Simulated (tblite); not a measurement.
C5H12N2Si.
SMILES with atom numbers: `[CH3:1][CH2:2][C:3]1=[N:4][N:5]([SiH3:6])[CH2:7][CH2:8]1` (hydrogens: H9, H10, H11 on C1; H12, H13 on C2; H14, H15, H16 on Si6; H17, H18 on C7; H19, H20 on C8)

Cartesian coordinates in Å at the GFN2-xTB level; atoms count from 1:
```xyz
20
C5H12N2Si angstrom
C     -2.925    0.239   -0.111
C     -1.917   -0.227    0.941
C     -0.528   -0.239    0.408
N      0.369    0.583    0.779
N      1.545    0.346    0.155
Si     2.892    1.408    0.330
C      1.420   -0.763   -0.798
C     -0.028   -1.235   -0.625
H     -2.930   -0.433   -0.966
H     -3.926    0.262    0.313
H     -2.672    1.238   -0.457
H     -2.183   -1.234    1.274
H     -1.945    0.446    1.799
H      2.695    2.068    1.610
H      2.973    2.375   -0.777
H      4.078    0.547    0.278
H      2.153   -1.535   -0.552
H      1.623   -0.404   -1.811
H     -0.603   -1.177   -1.550
H     -0.097   -2.254   -0.241
```

All values are computed: GFN2-xTB (tblite) harmonic vibrations without scaling, gas phase. The method is semi-empirical: single wavenumbers can be off by several per cent or more. Modes of hydrogen on silicon can be 10 to 20 % off. One conformer, not necessarily the lowest.

Harmonic wavenumbers (cm⁻¹): 34.3, 57.9, 84.8, 118.4, 153.4, 188.2, 217.0, 330.1, 381.1, 480.6, 514.8, 559.7, 587.6, 620.7, 734.0, 784.4, 811.4, 822.3, 836.4, 877.2, 901.3, 1000.5, 1014.7, 1046.1, 1079.9, 1080.8, 1117.4, 1119.7, 1176.1, 1199.8, 1221.4, 1241.4, 1292.0, 1312.0, 1345.4, 1405.0, 1461.1, 1463.9, 1493.4, 1501.3, 1504.0, 1692.2, 2176.5, 2229.3, 2341.3, 2920.1, 2950.8, 2953.0, 2958.4, 2981.7, 3002.7, 3036.0, 3039.5, 3045.4.

A = 3942, B = 916.9, C = 804.9 MHz; mass 128.077 u (most abundant isotopes); point group C1, symmetry number 1.

Question: Zero-point energy?

Answer: Half the sum of the wavenumbers: 35249 cm⁻¹ = 421.68 kJ/mol.

Question: Give the ideal-gas entropy at 200 K and 1 bar in the rigid-rotor, harmonic-oscillator model (classical rotation).

Answer: Translation 161.08, rotation 116.74, vibration 88.34: S = 366.2 J/(mol K).

Question: And Cp and H(200 K) − H(0)?

Answer: Cp = 118.01 J/(mol K), of which vibrations give 84.75 (their classical limit is 54 R = 449.0); H(200 K) − H(0) = 15.73 kJ/mol without the zero-point energy, 9.08 from vibrations.

Question: How do the functions run with temperature in this model?

Answer: 
```csv
T (K),S (J/(mol K)),Cp (J/(mol K)),H − H(0) (kJ/mol),G − H(0) (kJ/mol),ln q(vib)
50,250.3,60.0,2.25,-10.26,0.82
100,298.9,81.2,5.82,-24.07,2.31
298.15,421.1,160.9,29.38,-96.17,7.79
373.15,460.8,194.2,42.70,-129.26,9.75
500,524.9,244.2,70.62,-191.82,13.06
750,638.4,315.5,141.25,-337.59,19.44
1000,736.0,361.9,226.32,-509.70,25.45
```

q(vib) and H(0) count from the zero-point level.

Question: Blend soft modes into free rotors: weight 1/[1 + (100 cm⁻¹/ν̃)⁴] for the oscillator and the rest for a rotor with moment μB/(μ + B), μ = h/(8π²ν), B = 10⁻⁴⁴ kg m². What vibrational entropy results?

Answer: 79.54 J/(mol K) in place of 88.34, which changes −T·S at 200 K by +1.76 kJ/mol.

Hindered rotation and anharmonicity are outside this model. Other conformers, if any are populated, would add a mixing term that is left out. The structure is chiral; the term R ln 2 for an equal mix with its mirror image is left out.
